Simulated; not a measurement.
Computed with an electronic-structure code on PBE0-D4/def2-TZVP structures; ΔE is electronic, products minus reactants. CCSD(T)/CBS is the MP2 limit (def2-TZVPP, def2-QZVPP) plus CCSD(T) − MP2 in def2-TZVPP, frozen cores. DFT in def2-TZVPP. For Ge outer-core shells are correlated without core-valence functions, which leaves a few kJ/mol of doubt a bond. Scalar relativity is left out up to krypton. Each species was taken in one conformer, which may not be the lowest.

Consider the redistribution: `C[CH2][AlH][CH3]` + `[F][AlH][GeH3]` → `[CH3][AlH][AlH][F]` + `C[CH2][GeH3]`.

`C[CH2][AlH][CH3]`:

Z-matrix (Å, degrees):
```
C
C 1 1.528
H 1 1.094 2 111.7
H 1 1.094 2 111.7 3 119.3
H 1 1.094 2 112.4 3 -120.4
Al 2 1.962 1 116.9 3 -59.7
H 2 1.099 1 110.3 3 63.3
H 2 1.099 1 110.3 3 177.4
C 6 1.955 2 122.5 1 -0.1
H 6 1.596 2 118.5 1 179.9
H 9 1.096 6 110.7 2 -120.6
H 9 1.096 6 110.8 2 122.2
H 9 1.093 6 113.4 2 0.7
```

`[F][AlH][GeH3]`:

```xyz
7

F    -0.953   -1.718   -1.701
Al   -0.820   -0.171   -1.136
Ge    0.619    0.175    0.841
H    -1.647    0.930   -1.912
H    -0.212    0.087    2.136
H     1.740   -0.872    0.945
H     1.273    1.569    0.827
```

`[CH3][AlH][AlH][F]`:

Z-matrix (Å, degrees):
```
C
Al 1 1.958
H 1 1.095 2 110.4
H 1 1.096 2 109.5 3 116.6
H 1 1.091 2 114.4 3 -122.3
Al 2 2.599 1 123.6 3 129.2
H 2 1.598 1 117.1 3 -51.4
F 6 1.662 2 115.8 1 -86.5
H 6 1.593 2 130.4 1 93.6
```

`C[CH2][GeH3]`:

```xyz
11

C    -0.573    0.136    1.317
C     0.347    0.623    0.206
Ge    0.316   -0.532   -1.377
H    -0.296   -0.866    1.657
H    -0.535    0.798    2.187
H    -1.613    0.091    0.985
H     1.382    0.679    0.555
H     0.070    1.631   -0.113
H    -1.113   -0.603   -1.950
H     0.755   -1.959   -0.998
H     1.260    0.001   -2.470
```

```json
{"level": "LDA (SPW92)", "ΔE (kcal/mol)": "8.2", "difference from CCSD(T)/CBS": "1.3"}
{"level": "revPBE-D4", "ΔE (kcal/mol)": "6.9", "difference from CCSD(T)/CBS": "0.0"}
{"level": "B97M-V", "ΔE (kcal/mol)": "8.5", "difference from CCSD(T)/CBS": "1.6"}
{"level": "r2SCAN0-D4", "ΔE (kcal/mol)": "8.6", "difference from CCSD(T)/CBS": "1.7"}
{"level": "ωB97M-V", "ΔE (kcal/mol)": "9.8", "difference from CCSD(T)/CBS": "2.9"}
{"level": "PBE", "ΔE (kcal/mol)": "7.3", "difference from CCSD(T)/CBS": "0.4"}
{"level": "CCSD/def2-SVP", "ΔE (kcal/mol)": "7.8", "difference from CCSD(T)/CBS": "0.9"}
{"level": "HF/def2-TZVPP", "ΔE (kcal/mol)": "5.7", "difference from CCSD(T)/CBS": "-1.2"}
{"level": "SCS-MP2/def2-QZVPP", "ΔE (kcal/mol)": "6.7", "difference from CCSD(T)/CBS": "-0.2"}
{"level": "MP2/CBS(def2)", "ΔE (kcal/mol)": "7.8", "difference from CCSD(T)/CBS": "0.9"}
{"level": "CCSD(T)/CBS", "ΔE (kcal/mol)": "6.9", "difference from CCSD(T)/CBS": "0"}
```

Largest T1 diagnostic among the species: 0.013.

At CCSD(T), def2-SVP lies +0.8 kcal/mol from the extrapolated value and def2-TZVPP −0.5 kcal/mol. Leaving LDA and LC-ωPBE aside and taking each functional with its dispersion term where it has one, the values, not all of them listed here, spread over 2.9 kcal/mol, from PBE-QIDH to ωB97M-V. LDA lies +0.9 kcal/mol from PBE without D4.

CCSD(T)/CBS has its own doubt, a few kJ/mol and more with outer-core shells, so smaller differences from it don't rank the levels.

Wall times of runs on species here (7 to 13 atoms): revPBE-D4/def2-TZVPP single point (4 runs), 1.3 to 2.6 s each on 2 to 4 threads; PBE0-D4/def2-TZVPP single point (4 runs), 1.9 to 3.5 s each on 2 to 4 threads; r2SCAN0-D4/def2-TZVPP single point (4 runs), 3 to 6.5 s each on 2 to 4 threads; wB97M-V/def2-TZVPP single point (4 runs), 7 to 15 s each on 2 to 4 threads; CCSD(T)/def2-QZVPP single point, 23 s on one NVIDIA H100 GPU, with 2 threads; PBE0-D4/def2-TZVP vibrational analysis (4 runs), 54 s to 2.3 min each on 2 to 4 threads. They ran on various AMD EPYC, Arm Neoverse and Intel Xeon processors. The hosts and some GPUs were shared with other jobs. The program was a development build.
